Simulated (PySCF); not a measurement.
Orbital gap (eV) of eight compounds of closed-shell metals: PBE beside M06-2X, computed with PySCF for isolated molecules in the bases named; differences from unrounded values. The eight are the first of their class met in an unordered collection, after screening for sound electronic states; none was chosen by its value. Each molecule has one DFT geometry for both levels.

```csv
molecule,basis,M06-2X,PBE,difference
"CH₃ClSZn, SMILES [Cl][Zn][S]C",def2-TZVP,7.64,[?],[?]
"Zn(Me)(GeH3) (CH6GeZn), SMILES [Zn]([GeH3])[CH3]",def2-TZVPD,7.50,4.56,-2.94
"Al(All)(Cl)(H) (C₃H₆AlCl), SMILES C=C[CH2][AlH][Cl]",def2-TZVP,8.13,[?],[?]
"Cl2GaH3Si, SMILES [Ga]([Cl])([Cl])[SiH3]",def2-TZVP,7.99,4.45,-3.55
"Al(H)(Me)(NCO) (C2H4AlNO), SMILES [CH3][AlH][N]=C=O",def2-TZVP,8.51,4.68,-3.83
"C₃H₆AlFO, SMILES C=C[CH2][Al]([OH])[F]",def2-TZVP,8.19,4.45,-3.74
"Al(GeH3)2(H) (AlGe₂H₇), SMILES [GeH3][AlH][GeH3]",def2-TZVP,6.39,[?],[?]
"Al(Me)(vinyl)(OH) (C3H7AlO), SMILES C=[CH][Al]([OH])[CH3]",def2-TZVP,8.67,4.57,-4.10
```

Problem. Complete the blanks. (The exact figures need the calculation; the answer reports its results.)

Solution. 
- Al(All)(Cl)(H) (C₃H₆AlCl), SMILES C=C[CH2][AlH][Cl], PBE: 4.36
- Al(All)(Cl)(H) (C₃H₆AlCl), SMILES C=C[CH2][AlH][Cl], difference: -3.77
- CH₃ClSZn, SMILES [Cl][Zn][S]C, PBE: 3.82
- CH₃ClSZn, SMILES [Cl][Zn][S]C, difference: -3.82
- Al(GeH3)2(H) (AlGe₂H₇), SMILES [GeH3][AlH][GeH3], PBE: 3.24
- Al(GeH3)2(H) (AlGe₂H₇), SMILES [GeH3][AlH][GeH3], difference: -3.15

PBE lies below M06-2X in 8 and above it in 0 of the eight; the mean signed difference is -3.61 and the largest -4.10 eV.
